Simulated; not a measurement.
Cost and result for the atomization energy of `O[SiH2]OCF` (10 atoms, 9 bonds).

Z-matrix (Å, degrees):
```
Si
O 1 1.653
O 1 1.640 2 111.8
H 1 1.475 2 111.6 3 -117.3
H 1 1.480 2 103.2 3 120.7
C 2 1.373 1 125.6 3 56.3
H 3 0.958 1 118.2 2 71.4
F 6 1.376 2 110.5 1 68.0
H 6 1.092 2 108.5 1 -174.3
H 6 1.096 2 111.9 1 -51.0
```

Total charge 0; spin multiplicity 1. The geometry is a stationary point of PBE0-D4/def2-TZVP. It is one conformer, not always the lowest. Program: an electronic-structure code. All runs use 4 threads of an Arm Neoverse N1 on a shared host. Times are those of one run each, without the atoms' runs, and a repeat can differ threefold. Electronic energies, without spin–orbit coupling; frozen cores. CCSD(T)/CBS adds CCSD(T) − MP2 in def2-TZVPP to the MP2 limit, and its time is that of the two runs behind it. T1 = 0.012. B3LYP takes the VWN-RPA correlation (the form of Gaussian; ORCA's B3LYP/G).

CCSD(T)/CBS is a level of theory with its own doubt, some kJ/mol a heavy atom from the limit and from the frozen cores, so smaller differences don't rank the functionals.

```tsv
level	functions	wall time
PBE-D4/def2-TZVPP (with forces)	236	3.4 s
PBE0-D4/def2-TZVPP	236	3.9 s
B3LYP-D4/def2-TZVPP (with forces)	236	6 s
r2SCAN-D4/def2-TZVPP (with forces)	236	7 s
B2PLYP/def2-TZVPP	236	7 s
ωB97X-V/def2-TZVPP	236	9.5 s
ωB97M-V/def2-TZVPP (with forces)	236	15 s
MP2/def2-QZVPP	448	27 s
CCSD(T)/def2-TZVPP	236	3.5 min
CCSD(T)/CBS(def2)	–	3.9 min
```

Question: What atomization energy does each give, and how far from CCSD(T)/CBS? (Estimate.)

Answer: Computed: 
```
                             level  atomization (kJ/mol)  difference from CCSD(T)/CBS  per bond
   PBE-D4/def2-TZVPP (with forces)                3829.8                         39.3       4.4
                PBE0-D4/def2-TZVPP                3740.0                        -50.5      -5.6
 B3LYP-D4/def2-TZVPP (with forces)                3759.9                        -30.6      -3.4
r2SCAN-D4/def2-TZVPP (with forces)                3777.5                        -13.0      -1.4
                 B2PLYP/def2-TZVPP                3734.4                        -56.1      -6.2
                ωB97X-V/def2-TZVPP                3787.0                         -3.5      -0.4
  ωB97M-V/def2-TZVPP (with forces)                3786.2                         -4.3      -0.5
                    MP2/def2-QZVPP                3838.7                         48.2       5.4
                CCSD(T)/def2-TZVPP                3680.1                       -110.4     -12.3
                 CCSD(T)/CBS(def2)                3790.5                          0.0       0.0
```

The D4 term adds +27.0 kJ/mol with B3LYP and +14.1 kJ/mol with PBE0; it sums over pairs of atoms, weighted by their polarisabilities, and B3LYP, whose exchange is more repulsive, gets the larger term. From PBE to PBE0 (25 % exact exchange), in def2-TZVPP and without D4, the atomization energy moves by −87.1 kJ/mol: exact exchange takes away binding that semilocal exchange gives to molecules. In def2-TZVPP, CCSD(T) changes the Hartree–Fock value by +986.2 kJ/mol (the triples alone add +56.2 kJ/mol) and MP2 changes it by +1078.6 kJ/mol; breaking electron pairs costs correlation energy, which Hartree–Fock lacks.
